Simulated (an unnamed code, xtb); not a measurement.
## Relative energy of two structures of CH2ClFSn

Structure X is `F[CH2][Sn][Cl]`, a singlet and structure Y is a singlet given by its coordinates. Both are isolated molecules in the gas phase, relaxed with PBE-D3(BJ)/def2-SVP; the shapes shown needn't be the lowest conformers.

X (Å):

```xyz
6

C    -1.7670    0.7891    1.1408
Cl    0.7813   -0.7074    2.6903
F    -2.4021    1.7089    0.3117
Sn    0.4586    1.1373    1.1579
H    -2.1658    0.8712    2.1798
H    -1.9795   -0.2500    0.7935
```

Y (Å):

```xyz
6

C     1.0028    0.5859    0.7931
Cl    0.8857   -1.0043   -0.1378
F    -1.5648    1.6414   -0.5672
Sn   -1.2445    0.4726    1.0061
H     1.6820    0.4170    1.6489
H     1.3941    1.3465    0.0927
```

Close contacts (Å): C1–Cl2 1.85, C1–Sn4 2.26, Cl2–Sn4 2.83, F3–Sn4 1.99, C1–H5 1.11, C1–H6 1.11.

Energies in hartree; the thermal terms are from PBE-D3(BJ)/def2-SVP harmonic frequencies (ideal gas, rigid rotor, one conformer each, 1000 K, 1 atm) and include the zero-point energy:

```
                               X           Y
E, CCSD(T)/def2-TZVP  −812.378399  −812.383862
   zero-point energy     0.028050     0.027624
       H(1000 K) − E     0.061507     0.061423
       G(1000 K) − E    −0.114595    −0.112235
```

**Question.** Work out ΔE, ΔE₀, ΔH and ΔG for X → Y in kcal/mol (1 Eh = 627.51 kcal/mol) and the equilibrium ratio [Y]/[X].

**Answer.** 1. ΔE = −812.383862 − (−812.378399) = −0.005463 Eh = −3.43 kcal/mol.
2. ΔE₀ = ΔE + ΔZPE = −0.005463 + (−0.000426) Eh = −3.70 kcal/mol.
3. ΔH = ΔE + (−0.000084) Eh = −3.48 kcal/mol.
4. ΔG = ΔE + (+0.002360) Eh = −1.95 kcal/mol, so ΔS = (ΔH − ΔG)/T = −6.4 J/(mol K).
5. kT = 3.1668 mEh, so K = [Y]/[X] = exp(−ΔG/kT) = exp(+0.98) ≈ 2.7.

Structure Y is favoured at this temperature. An error of 1 kcal/mol in ΔG would change K by a factor of 1.7. PBE-D3(BJ)/def2-SVP found them nearly level. GFN2-xTB, HF/STO-3G, r2SCAN-D4/def2-SVP, HF/def2-TZVP gave ΔE the other sign. Mirror images and further conformers aren't counted.

Other levels gave ΔE = +0.6 (GFN2-xTB); +49.4 (HF/STO-3G, GFN2-xTB geometries); +1.6 (r2SCAN-D4/def2-SVP, GFN2-xTB geometries); −0.2 (PBE-D3(BJ)/def2-SVP); +2.9 (HF/def2-TZVP); −5.4 (MP2/def2-TZVP) kcal/mol. The correlated steps freeze 11 core orbitals; the filled d shell of Sn is correlated, in a basis made for valence electrons. Atoms past krypton carry core potentials in the def2 sets, without spin–orbit terms. Programs: unnamed code, xtb 6.7.1.

Wall-clock times with 6 atoms in the input: unnamed code (10 runs), 0.55 to 47 s each. They ran on 2 threads of Intel Xeon Platinum 8259CL (Skylake/Cascade Lake). Each time covers all that its run computed. The hosts were shared, and the unnamed code was a development build.
